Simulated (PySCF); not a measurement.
Ligand exchange on a metal centre used in film growth or etching (Zr N(CH3)2-Br). Gas-phase values, no solvent. One relaxed conformer stands for each flexible species; it need not be the lowest.

These are PBE-D3(BJ)/def2-TZVP // PBE-D3(BJ)/def2-SVP (PySCF 2.14.0) values and carry that method's errors. All candidates: neutral, multiplicity 1. 

```
Quantity          Value
-------------  --------
HOMO–LUMO gap   3.09 eV
HOMO           -6.16 eV
LUMO           -3.07 eV
```

Task: Identify which member has these values.
A. [Zr(Br)4]
B. [Zr(N(CH3)2)3(Br)]
C. [Zr(N(CH3)2)(Br)3]

Result: C, [Zr(N(CH3)2)(Br)3]. The others give [Zr(N(CH3)2)3(Br)]: 4.05 eV, -5.26 eV, -1.20 eV; [Zr(Br)4]: 4.03 eV, -7.66 eV, -3.63 eV
